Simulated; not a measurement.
The gradient vanishes at this geometry of [ZrHCl2]+ (point group Cs).

```xyz
4

Zr    -0.0862     0.6613     0.1284
H     -0.8873    -0.4303     1.3133
Cl    -1.0040    -0.2163    -1.7279
Cl     1.9777    -0.2185     0.2863
```
Charge +1, spin multiplicity 1.

Problem. Is this stationary point a minimum or a saddle point for PBE-D3(BJ)/def2-TZVP with def2 ECPs, restricted as run? Give the evidence from the Hessian.

Solution. Minimum. Harmonic wavenumbers (cm⁻¹): 117, 360, 438, 459, 518, 1787. The finite-difference Hessian keeps the D3 coordination weights fixed.
